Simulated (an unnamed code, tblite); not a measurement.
Spin states of Mn(tmeda)(tfac)2 (C16H24F6MnN2O4), formally d⁵, each relaxed with PBE-D4/def2-SVP in the unnamed code. Electronic energies in the gas phase.

The xTB rows come from tblite. Single mean-field runs in def2-TZVP are fitted with def2-universal-jkfit.

Doublet geometry:

Cartesian coordinates in Å:
```
Mn 0.017 0.011 0.041
N 0.199 0.262 2.166
C -0.866 -0.462 2.891
C 1.510 -0.204 2.663
C 0.064 1.728 2.342
C -1.004 2.295 1.417
N -0.665 2.042 -0.004
C 0.384 2.964 -0.482
C -1.861 2.200 -0.862
H -0.760 -0.310 3.990
H -0.789 -1.543 2.668
H -1.865 -0.127 2.564
H 1.613 -0.007 3.754
H 2.311 0.305 2.099
H 1.594 -1.289 2.471
H 1.048 2.183 2.115
H -0.174 1.982 3.402
H -1.136 3.387 1.607
H -1.979 1.808 1.613
H 0.015 4.015 -0.471
H 0.663 2.693 -1.518
H 1.290 2.883 0.143
H -2.251 3.241 -0.799
H -1.583 1.970 -1.907
H -2.635 1.479 -0.548
O 0.632 -1.782 0.135
C -0.108 -2.839 0.021
C 0.647 -4.140 -0.084
C -1.523 -2.822 0.017
C -2.273 -1.645 0.144
C -3.783 -1.697 0.311
F -4.135 -1.337 1.582
F -4.298 -2.924 0.086
F -4.404 -0.826 -0.520
O -1.808 -0.442 0.223
H 1.368 -4.234 0.754
H 1.247 -4.149 -1.019
H -0.025 -5.019 -0.086
H -2.061 -3.775 -0.050
O 1.846 0.521 -0.081
C 2.584 0.482 -1.147
C 4.045 0.793 -0.936
C 2.079 0.211 -2.437
C 0.720 -0.034 -2.690
C 0.210 -0.134 -4.122
F -0.511 -1.259 -4.318
F 1.210 -0.122 -5.035
F -0.608 0.919 -4.407
O -0.233 -0.116 -1.823
H 4.485 0.075 -0.212
H 4.166 1.805 -0.494
H 4.623 0.748 -1.877
H 2.767 0.236 -3.290
```

Sextet geometry:

Cartesian coordinates in Å:
```
Mn -0.1549 -0.0026 0.1745
N -1.1079 1.4705 1.6959
C -0.0203 2.1895 2.3771
C -1.9742 2.4187 0.9805
C -1.8772 0.6188 2.6232
C -1.1449 -0.6802 2.9653
N -0.8848 -1.5072 1.7737
C -2.0979 -2.1602 1.2636
C 0.1652 -2.5075 2.0249
H -0.4224 2.9086 3.1312
H 0.5722 2.7440 1.6253
H 0.6689 1.4802 2.8700
H -2.4685 3.1365 1.6789
H -2.7367 1.8593 0.4075
H -1.3595 2.9889 0.2571
H -2.8473 0.3870 2.1389
H -2.1188 1.1662 3.5672
H -1.7350 -1.2444 3.7296
H -0.1640 -0.4495 3.4278
H -2.5186 -2.8793 2.0079
H -1.8476 -2.7054 0.3342
H -2.8678 -1.4111 1.0020
H -0.1431 -3.2366 2.8124
H 0.3695 -3.0550 1.0850
H 1.0989 -1.9977 2.3252
O 0.7239 1.5114 -1.0088
C 1.9407 1.4807 -1.3880
C 2.2601 2.0746 -2.7410
C 2.9947 0.8767 -0.6374
C 2.7901 0.2139 0.5785
C 4.0029 -0.3683 1.3258
F 4.1688 0.2730 2.5090
F 5.1628 -0.2659 0.6394
F 3.8027 -1.6792 1.6025
O 1.6871 0.0255 1.1958
H 1.5417 2.8816 -2.9794
H 2.1413 1.2754 -3.5037
H 3.2990 2.4503 -2.8075
H 4.0139 0.9138 -1.0408
O -1.9425 0.0228 -0.9581
C -1.9615 -0.1268 -2.2270
C -3.0774 0.5715 -2.9734
C -0.9955 -0.8702 -2.9597
C 0.1055 -1.5060 -2.3590
C 1.1733 -2.1348 -3.2749
F 2.2665 -1.3237 -3.3214
F 0.7498 -2.3098 -4.5490
F 1.5770 -3.3299 -2.8058
O 0.3841 -1.5759 -1.1185
H -2.9239 1.6695 -2.9015
H -4.0471 0.3519 -2.4825
H -3.1301 0.2896 -4.0414
H -1.0913 -0.9232 -4.0510
```

Run but left out: HF/STO-3G, HF/def2-SVP, HF/def2-TZVP, r2SCAN-D4/def2-TZVP, MP2/def2-SVP (doublet: ⟨S²⟩ 1.13 to 2.84, where a pure state has 0.75).

The quartet was relaxed too but is left out (at the level of its geometry, ⟨S²⟩ 4.09, where a pure state has 3.75); at PBE0-D4/def2-TZVP it lies 1.28 eV above the lowest shown.

| level | sextet − doublet (kJ/mol) | lowest of these | remarks |
| --- | --- | --- | --- |
| GFN1-xTB | 297.9 | doublet | – |
| GFN2-xTB | 243.9 | doublet | – |
| PBE-D4/def2-TZVP | -3.8 | sextet | spin-contaminated (⟨S²⟩ 0.94) (doublet) |
| PBE0-D4/def2-TZVP | -163.0 | sextet | spin-contaminated (⟨S²⟩ 0.96) (doublet) |
| CAM-B3LYP-D4/def2-TZVP | -150.0 | sextet | – |

```json
{"state": "doublet", "donor atoms": "6", "mean metal–ligand distance (Å)": "1.978", "range (Å)": "1.89–2.15", "Mulliken spin on the metal (PBE0)": "1.38"}
{"state": "sextet", "donor atoms": "6", "mean metal–ligand distance (Å)": "2.180", "range (Å)": "2.11–2.32", "Mulliken spin on the metal (PBE0)": "4.89"}
```

⟨S²⟩ at PBE0-D4/def2-TZVP: doublet 0.96 (pure 0.75), sextet 8.76 (pure 8.75).

Change of the sextet − doublet gap on mixing in exact exchange, in kJ/mol: PBE to PBE0 (25 % exact exchange) -159.2.

The xTB methods have no term that favours high spin, so they put low spin too low.

Wall time of the runs with 53 atoms in the input: PBE-D4/def2-TZVP single point in the unnamed code (2 runs), 11 s each on one NVIDIA H100 GPU, with 4 threads; PBE0-D4/def2-TZVP single point in the unnamed code (2 runs), 10 to 19 s each on one NVIDIA H100 GPU, with 4 threads; CAM-B3LYP-D4/def2-TZVP single point in the unnamed code (2 runs), 15 to 31 s each on one NVIDIA H100 GPU, with 4 threads; PBE-D4/def2-SVP relaxation in the unnamed code (2 runs), 94 s to 1.7 min each on one NVIDIA H100 GPU, with 4 threads. They ran on 4 threads of AMD EPYC 7R13, plus one NVIDIA H100 GPU. The times give a sense of scale, and aren't a controlled comparison. The hosts and some GPUs were shared with other jobs. The unnamed code was a development build.
